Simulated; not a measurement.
`C#C[SiH](N)[GaH2]` + CH₄ → `C[SiH](N)[GaH2]` + acetylene at 500 K and 1 bar (formal exchange of groups at the Si–C bond).

Computed with an electronic-structure code on PBE0-D4/def2-TZVP structures; ΔE is electronic, products minus reactants. CCSD(T)/CBS is the MP2 limit (def2-TZVPP, def2-QZVPP) plus CCSD(T) − MP2 in def2-TZVPP, frozen cores. This one scheme is used for every species. For Ga outer-core shells are correlated without core-valence functions, which leaves a few kJ/mol of doubt a bond. Scalar relativity is left out up to krypton. Each species was taken in one conformer, which may not be the lowest.

| species | CCSD(T)/CBS energy (Eh) | H − E (kJ/mol) | S (J/(mol·K)) |
| --- | --- | --- | --- |
| `C#C[SiH](N)[GaH2]` | -2347.39412 | 234.7 | 467.0 |
| CH₄ | -40.46206 | 135.6 | 206.8 |
| `C[SiH](N)[GaH2]` | -2310.60928 | 277.8 | 452.2 |
| `C#C` | -77.22717 | 90.7 | 225.3 |

H − E and S are ideal-gas, rigid-rotor, harmonic terms from PBE0-D4/def2-TZVP, for one conformer and one mirror image of each species. 1 Eh = 2625.50 kJ/mol, R = 8.31446 J/(mol·K).

Problem. By hand: ΔE, ΔH, ΔS and ΔG.

Solution. ΔE = (-2310.60928) + (-77.22717) − (-2347.39412) − (-40.46206) = 0.01973 Eh = 51.8 kJ/mol. Δ(H − E) = 277.8 + 90.7 − 234.7 − 135.6 = -1.8, so ΔH = 50.0 kJ/mol. ΔS = 452.2 + 225.3 − 467.0 − 206.8 = 3.7 J/(mol·K). ΔG = 50.0 − 500 × (3.7)/1000 = 48.1 kJ/mol.

Problem. By hand: the equilibrium constant, and the temperature at which ΔG would vanish if ΔH and ΔS stayed fixed.

Solution. log₁₀ K = −ΔG/(RT ln 10) = -5.0. ΔG = 0 at ΔH/ΔS = 13514 K, far beyond where these terms or the molecules hold.

The number of gas molecules stays the same, so ΔS is small and ΔH decides. A doubt of 5 kJ/mol in ΔE shifts log₁₀ K by 0.5 here. Other conformers and mirror images would add mixing entropy, several J/(mol·K) or more a flexible species. Modes under 60 cm⁻¹, often nearly free rotors, make the harmonic entropy too high. These are equilibria of isolated gas molecules and say nothing of rates. Largest T1 diagnostic: 0.013 (customary marks: 0.02 for closed shells, 0.045 for open ones).

Wall-clock times of runs on species here (4 to 12 atoms): PBE0-D4/def2-TZVPP single point (4 runs), 0.25 to 4.2 s each on 2 to 4 threads; CCSD(T)/def2-QZVPP single point (2 runs), 4.8 to 10 s each on 2 threads; MP2/def2-QZVPP single point (2 runs), 28 to 30 s each on 4 threads; PBE0-D4/def2-TZVP relaxation (4 runs), 0.85 to 68 s each on 2 to 4 threads; PBE0-D4/def2-TZVP vibrational analysis (4 runs), 1.7 s to 3.1 min each on 2 to 4 threads; CCSD(T)/def2-TZVPP single point (4 runs), 0.55 s to 3.9 min each on 2 to 4 threads. They ran on Arm Neoverse V1 or Arm Neoverse V2 (where recorded). Some hosts were shared, so the times are rough. The program was a development build.
